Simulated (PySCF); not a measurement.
Computed with PBE-D3(BJ)/def2-TZVP // PBE-D3(BJ)/def2-SVP (PySCF 2.14.0). All species are isolated molecules in the gas phase. Excitations are Tamm–Dancoff values on a coarser integration grid. The basis has no diffuse functions, so Rydberg states are missing or too high.

Reference species (SMILES): `[SiH3]c1cccc2cccnc12` (neutral, multiplicity 1).

```json
{
  "S1 excitation (TDA)": "3.54 eV",
  "HOMO": "-6.04 eV",
  "dipole_moment": "3.03 D"
}
```

Changed species: `[SiH3]c1ccc2ccccc2n1`.

Task: What does the change do to the S1 excitation (TDA), HOMO and dipole moment?

Result: the S1 excitation (TDA) decreases by 0.23 eV, to 3.31 eV; the HOMO goes up by 0.20 eV, to -5.84 eV; the dipole moment drops by 0.58 D, to 2.45 D.
